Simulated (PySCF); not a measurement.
Dipole response of Po+ (polonium, charge +1)

[Xe] 4f14 5d10 6s2 6p3, high-spin 4S determinant. All numbers are calculated (PySCF 2.14, scalar relativity by spin-free X2C-1e, in aug-cc-pwCVTZ-DK3 with one added diffuse shell each of s, d, f type (12s10p9d6f1g, 138 functions)). Coupled (time-dependent) response in atomic units; α is the mean over directions.

```
method  mean α (bohr³)  C₆ (like pair)  S(−4)
   UHF           25.08           245.0  123.4
```

S(−4) is the Cauchy moment in α(ω) = α(0) + S(−4) ω² + …

α(iu) at UHF:

```json
{"u (hartree)": "0", "α(iu) (bohr³)": "25.08"}
{"u (hartree)": "0.0500", "α(iu) (bohr³)": "24.78"}
{"u (hartree)": "0.100", "α(iu) (bohr³)": "23.92"}
{"u (hartree)": "0.200", "α(iu) (bohr³)": "21.10"}
{"u (hartree)": "0.300", "α(iu) (bohr³)": "17.82"}
{"u (hartree)": "0.500", "α(iu) (bohr³)": "12.38"}
{"u (hartree)": "0.750", "α(iu) (bohr³)": "8.264"}
{"u (hartree)": "1.00", "α(iu) (bohr³)": "5.971"}
{"u (hartree)": "1.50", "α(iu) (bohr³)": "3.686"}
{"u (hartree)": "2.00", "α(iu) (bohr³)": "2.583"}
{"u (hartree)": "3.00", "α(iu) (bohr³)": "1.513"}
{"u (hartree)": "5.00", "α(iu) (bohr³)": "0.7073"}
```

A single London oscillator, α(iu) = α/(1 + u²/ω²), gives C₆ = (3/4) ω α². Matching the computed C₆ needs ω = 4 × 245.0 / (3 × 25.08²) = 0.519 hartree.

For an ion, C₆ is the dispersion term alone; charge-induced terms of lower order in 1/R come first.

Spin-orbit coupling, which splits the p, d and f shells strongly at this Z, is absent. Spin-orbit coupling is strong in this species (close to jj coupling), so the high-spin LS determinant is a model state, not a physical level.
